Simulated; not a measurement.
The tin ion Sn14+, 36 electrons, occupied as [Kr].

All-electron calculation, scalar-relativistic Kohn-Sham, exchange-only PBE, spin-polarised, spherical densities, point nucleus. Program: a radial shooting solver on a logarithmic mesh with Libxc functionals.

Energy parts (hartree):
| part | energy |
|---|---|
| total | -6107.46836 |
| kinetic | 6382.55294 |
| electron-nucleus | -14339.44102 |
| Hartree | 2000.78677 |
| exchange | -151.36705 |

Orbitals (lengths in bohr, moments of r in powers of bohr; <r^-3> diverges for s and p1/2):
1s: occ. 2; eigenvalue (hartree) -1078.257; <r> 0.02906
2s: occ. 2; eigenvalue (hartree) -172.9979; <r> 0.1255
2p: occ. 6; eigenvalue (hartree) -156.5440; <r^-3> 4699; <r> 0.1095
3s: occ. 2; eigenvalue (hartree) -42.62826; <r> 0.3377
3p: occ. 6; eigenvalue (hartree) -37.25143; <r^-3> 881.7; <r> 0.3356
3d: occ. 10; eigenvalue (hartree) -29.03322; <r^-3> 122.1; <r> 0.3112
4s: occ. 2; eigenvalue (hartree) -15.32997; <r> 0.7573
4p: occ. 6; eigenvalue (hartree) -13.53370; <r^-3> 204.1; <r> 0.7916
4d: occ. 0; eigenvalue (hartree) -10.82181; <r^-3> 25.17; <r> 0.8459
5s: occ. 0; eigenvalue (hartree) -7.70594; <r> 1.418

The highest occupied level is 4p at -368.27 eV. The density falls to 0.001 e/bohr^3 at r = 1.85 bohr. For comparison, the ionisation energy in NIST's Atomic Spectra Database is 379 eV (theoretical). In exact Kohn-Sham theory the highest level is minus the ionisation energy, but local and semilocal functionals leave it too shallow, through self-interaction and a potential that decays too fast; potentials with the right tail come closer. Summed over all electrons, <r^2> = 7.849 bohr^2, which gives a Langevin (diamagnetic) susceptibility term of -6.22 x 10^-6 cm^3/mol.

Run on one thread of a shared host, so times are rough (Arm Neoverse V2): 0.17 s of CPU time, 0.17 s wall, 14 iterations on 2476 mesh points.
